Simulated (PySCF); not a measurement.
H₄Si₂ (SMILES [SiH][SiH3]), singlet, at a GFN2-xTB geometry; PySCF with M06L/6-311G**.

Starting point, a job that works:

Here is a job for PySCF.
```python
from pyscf import gto, scf, dft

mol = gto.M(
    atom='''
Si   -0.28890628    0.94648061    0.77145085
H     0.38260808    2.12232723    0.12965429
Si    0.20732861   -0.80767768   -0.59742707
H     0.99631510   -0.86130348   -1.84096251
H    -1.09168725   -1.38838644   -0.98924045
H     0.85485143   -1.81587820    0.26421584
''',
    basis='6-311g**',
    verbose=5,
)

mf = dft.RKS(mol)
mf.xc = 'm06l'
mf.kernel()
mf.analyze()
```

It converges to -581.30864 Eh.

Edit:
```diff
 mf.xc = 'm06l'
+mf.grids.level = 0
 mf.kernel()
```

Q: Predict the outcome of the edited job.

A: grids.level = 0 is too coarse. The run ends without an error, but with the wrong result: -581.38841 Eh against -581.30864 Eh for the correct input (-50.06 kcal/mol).

Edit:
```diff
-H     0.99631510   -0.86130348   -1.84096251
```

Q: What does the program do after this edit?

A: The line of atom 4 (H) was lost. The program stops before any SCF cycle: `RuntimeError: Electron number 31 and spin 0 are not consistent`.

Edit:
```diff
 mf.xc = 'm06l'
-mf.kernel()
-mf.analyze()
+mf.kernel
+print('E =', mf.e_tot)
```

Q: What happens when this is run?

A: mf.kernel was named but not called. No SCF is run; the script ends without an error and prints an energy of 0.

Edit:
```diff
 mf.xc = 'm06l'
+mf.disp = 'd3-bj'
 mf.kernel()
```

Q: Predict the outcome of the edited job.

A: The dispersion key is misspelt. The program stops before any SCF cycle: `ValueError: Unknown dispersion version d3-bj.`.
